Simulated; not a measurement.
Consider the substitution at a C–Si bond: `BOC[SiH3]` + `O[SiH3]` → `BOCO[SiH3]` + SiH₄.

Isolated molecules relaxed with PBE0-D4/def2-TZVP; ΔE leaves out vibrations. CCSD(T)/CBS adds triple-zeta CCSD(T) − MP2 to the extrapolated MP2 energy (def2 sets, frozen cores). This one scheme is used for every species. DFT in def2-TZVPP. B3LYP here is the variant with VWN-RPA as its local correlation; programs differ in this. Each species was taken in one conformer, which may not be the lowest.

`BOC[SiH3]`:

Cartesian coordinates in Å:
```
B 1.484 -0.834 -1.213
O 0.737 0.234 -0.899
C -0.604 0.114 -0.435
Si -0.733 0.699 1.361
H 2.603 -0.620 -1.575
H 1.022 -1.941 -1.125
H -1.239 0.733 -1.076
H -0.951 -0.922 -0.525
H 0.124 -0.157 2.221
H -0.293 2.113 1.472
H -2.151 0.582 1.794
```

`O[SiH3]`:

Z-matrix (Å, degrees):
```
Si
O 1 1.648
H 1 1.489 2 111.7
H 1 1.489 2 111.7 3 120.9
H 1 1.481 2 105.9 3 -119.6
H 2 0.957 1 117.9 3 -60.5
```

`BOCO[SiH3]`:

Z-matrix (Å, degrees):
```
C
O 1 1.412
O 1 1.381 2 110.5
H 1 1.096 2 106.6 3 120.7
H 1 1.094 2 110.0 3 -119.4
B 2 1.345 1 121.7 3 107.8
Si 3 1.657 1 123.5 2 58.5
H 6 1.201 2 119.9 1 2.5
H 6 1.195 2 116.9 1 -178.1
H 7 1.483 3 111.9 1 -79.4
H 7 1.481 3 105.5 1 161.2
H 7 1.488 3 109.4 1 42.0
```

SiH₄:

Z-matrix (Å, degrees):
```
Si
H 1 1.485
H 1 1.485 2 109.5
H 1 1.485 2 109.5 3 -120.0
H 1 1.485 2 109.5 3 120.0
```

CCSD(T)/CBS gives +0.38 eV.

Another level gave +0.32 eV. Which?
A. MP2/def2-TZVPP
B. RPA@PBE/def2-TZVPP
C. B3LYP-D4/def2-TZVPP
D. HF/def2-TZVPP

C. B3LYP-D4 0.32, MP2/def2-TZVPP 0.38, HF/def2-TZVPP 0.20, RPA@PBE/def2-TZVPP 0.27 eV.

Largest T1 diagnostic among the species: 0.014.

At CCSD(T), def2-SVP lies −0.28 eV from the extrapolated value and def2-TZVPP −0.06 eV. From BLYP to BHLYP (50 % exact exchange), in def2-TZVPP and without D4, ΔE moves by −0.05 eV.

CCSD(T)/CBS has its own doubt, a few kJ/mol and more with outer-core shells, so smaller differences from it don't rank the levels.

Wall-clock times of runs on species here (5 to 12 atoms): PBE0-D4/def2-TZVPP single point (4 runs), 0.45 to 3.6 s each; CCSD(T)/def2-SVP single point (4 runs), 0.15 to 7 s each; B3LYP-D4/def2-TZVPP single point (4 runs), 0.65 to 6 s each; PBE0-D4/def2-TZVP relaxation (4 runs), 2 to 38 s each; CCSD(T)/def2-TZVPP single point (4 runs), 1 s to 7.7 min each; PBE0-D4/def2-TZVP vibrational analysis (4 runs), 9 s to 3.2 min each. They ran on 2 to 4 threads of Arm Neoverse V1 or Arm Neoverse V2 (where recorded). Some hosts were shared, so the times are rough. The program was a development build.
